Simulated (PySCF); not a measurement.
PySCF was given this input:
```python
from pyscf import gto, scf, dft

mol = gto.M(
    atom='''
F    -1.933294   -1.016623   -0.002340
C    -1.228301    0.027415   -0.008721
F    -1.885852    1.101864   -0.024776
I     0.787587   -0.017578    0.005592
''',
    basis='sto-3g',
    charge=1,
    spin=0,
    verbose=3,
)

mf = dft.RKS(mol)
mf.xc = 'r2scan'
mf.kernel()
```

Question: What does this run give for the nuclear repulsion energy, total energy, HOMO-LUMO gap, HOMO energy?

Answer: 
| Item | Value |
|---|---|
| nuclear repulsion energy | 323.2162 Eh |
| total energy | -7087.1225 Eh |
| HOMO-LUMO gap | 3.45 eV |
| HOMO energy | -12.02 eV |
